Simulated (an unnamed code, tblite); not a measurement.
Cost and result up the ladder for Cu(SMe2)(OMe) (C3H9CuOS) (15 atoms). Charge 0, multiplicity 1. Geometry: r2SCAN-D4/def2-SVP.

Cartesian coordinates in Å:
```
Cu 0.7386 -0.2032 0.1449
S -0.7871 0.8656 -0.8931
C -1.7073 1.7909 0.3818
C -2.0492 -0.3739 -1.3397
H -2.0273 1.1218 1.1929
H -2.5746 2.2880 -0.0776
H -1.0188 2.5473 0.7817
H -2.3546 -0.9532 -0.4571
H -2.9156 0.1293 -1.7943
H -1.5857 -1.0450 -2.0751
O 1.9173 -1.1323 1.0843
C 3.2694 -1.2275 0.8151
H 3.5092 -1.6958 -0.1698
H 3.7743 -1.8604 1.5791
H 3.8114 -0.2514 0.8267
```

The unnamed code on 4 threads of Arm Neoverse V1 on a shared host; xTB runs through tblite. Times are rough, summed over both states, and most runs start from the orbitals of an earlier one. PBE0-D4/def2-TZVP serves as the yardstick here, not as an exact answer. Differences are given only for rows in sets of like size (and for xTB, whose basis is part of the method), since another set adds its own error. The other state is a doublet.

The xTB rows come from tblite. B3LYP takes the VWN-RPA correlation. Correlated methods freeze 18 core orbitals. The rows differ in basis, and correlated rows in double-zeta sets carry the largest basis error. In CCSD on the charge 1 doublet the largest single amplitude is 0.16, so its Hartree–Fock determinant may place the open shell otherwise than the density functionals do.

Correlated methods converge slowly with the basis, most of all in double-zeta sets.

Raw xTB energies of ions are shifted by several eV.

| level | functions | wall time | vertical IE (eV) | difference from PBE0-D4/def2-TZVP (eV) |
| --- | --- | --- | --- | --- |
| GFN2-xTB | 43 | – | 12.14 | 4.72 |
| GFN1-xTB | 52 | – | 12.73 | 5.31 |
| PBE-D4/def2-TZVP (with forces) | 260 | 22 s | 7.38 | -0.04 |
| B3LYP-D4/def2-TZVP | 260 | 40 s | 7.53 | 0.11 |
| PBE0-D4/def2-TZVP | 260 | 45 s | 7.42 | 0.00 |
| CCSD(T)/def2-SVP | 150 | 4 min | 7.11 | – |
